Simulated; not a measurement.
N4+, 3 electrons, occupied as [He] 2p1 (not the ground configuration). Calculated with a radial shooting solver on a logarithmic mesh with Libxc functionals: non-relativistic Kohn-Sham, PBEsol, spin-unpolarised, spherical densities, point nucleus; without spin polarisation the odd electron is poorly described.

Unscreened Slater integrals over Kohn-Sham orbitals (cm^-1).

\begin{tabular}{lr}
integral & value \\ \hline
F0(2p,2p) & 205490 \\
F2(2p,2p) & 97737 \\
F0(2p,1s) & 281480 \\
G1(2p,1s) & 41242 \\
F0(1s,1s) & 903440 \\
\end{tabular}

Derived for the open shells (J is the average intra-shell exchange parameter used in DFT+U). 2p: J = F2/5 = 19550 cm^-1.

Timing: the calculation behind this needed 0.03 s on one thread (processor not recorded).
